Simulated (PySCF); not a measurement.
## Vertical excitation energies

In(THF)Cl3, C4H8Cl3InO.
SMILES: `[Cl][In]([Cl])([Cl])<-[O]1CCCC1`

Theory: PySCF 2.14.0, density-fitted response routines, TDDFT wB97X-D/def2-SVPD, vertical, gas phase, core orbitals frozen in the response, def2 core potentials past Kr. Geometry: PBE0-D3(BJ)/def2-SVP, one conformer, isolated molecule. Spin–orbit coupling is left out.

```
state  E (eV)  E (hartree)       f  |μ| (D)  main configurations (H = HOMO, L = LUMO)
   S1    5.65       0.2078  0.0005     0.15                                 H→L (89%)
   S2    5.78       0.2122  0.0012     0.24                               H-1→L (86%)
   S3    5.80       0.2133  0.0007     0.18                  H-4→L (65%), H-3→L (28%)
   S4    5.87       0.2156   0.075     1.83                               H-2→L (88%)
   S5    5.92       0.2177   0.073     1.81                  H-3→L (61%), H-4→L (26%)
   S6    6.11       0.2246   0.064     1.66                               H-5→L (86%)
   S7    6.98       0.2564   0.036     1.16                               H-6→L (84%)
   S8    7.43       0.2729   0.156     2.35                 H-8→L (79%), H-1→L+2 (9%)
   S9    7.51       0.2761   0.233     2.86                               H-9→L (76%)
  S10    8.06       0.2963  0.0007     0.15                  H→L+2 (59%), H-7→L (30%)
```

Triplets, Tamm–Dancoff:

```csv
state,E (eV),λ (nm),"main configurations (H = HOMO, L = LUMO)"
T1,5.33,232.5,H→L (84%)
T2,5.37,231.0,"H-2→L (73%), H-1→L (16%)"
T3,5.42,228.6,H-3→L (91%)
T4,5.48,226.1,"H-1→L (71%), H-2→L (14%)"
```

The lowest singlet comes at 219 nm (546 kJ/mol) in the ultraviolet; it is dark (f under 0.0005); its leading configuration is HOMO→LUMO (89%). The most intense listed level is S9 at 7.51 eV (165 nm, f = 0.233), 1.86 eV above S1. Löwdin shares by element: HOMO chlorine 97%; LUMO chlorine 56%, indium 36%. The listed states span 2.41 eV, and the widest gap between neighbours is 0.87 eV (S6 to S7). Of the 10 states listed, 6 reach f = 0.01 and 1 stays under 0.0005. The window holds the lowest 10 singlets.

The TDDFT wB97X-D/def2-SVPD run behind this (17 atoms in its input) took 2.3 min on one thread of Arm Neoverse V2, with a peak memory of 1.6 GiB. The host was shared, so the time is rough.
